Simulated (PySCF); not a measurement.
The gradient vanishes at this geometry of C2H5AlO (drawn as C=C[O][AlH2]).

```xyz
9

C     -1.8557    -0.2953     0.5417
C     -0.6327    -0.4800     0.0349
O      0.3380     0.4553     0.0700
Al     1.9670     0.6651    -0.4254
H     -2.1304     0.6479     1.0198
H     -2.5968    -1.0936     0.4809
H     -0.3587    -1.4315    -0.4464
H      2.6924    -0.5279    -1.1663
H      2.5970     2.0651    -0.0838
```
Charge 0, spin multiplicity 1.

Task: Is this stationary point a minimum or a saddle point for B3LYP-D3(BJ)/def2-SVP, restricted, density fitting as run in PySCF 2.14.0? Give the evidence from the Hessian.

Result: Minimum. Modes (cm⁻¹): 73, 112, 189, 435, 564, 617, 707, 733, 794, 865, 987, 1039 (the lowest ones). Grid noise in these wavenumbers is a few cm⁻¹. The multiplicity was held at 1; other spin states were not compared, but the restricted solution passes the external stability test and has a HOMO–LUMO gap of 5.0 eV.
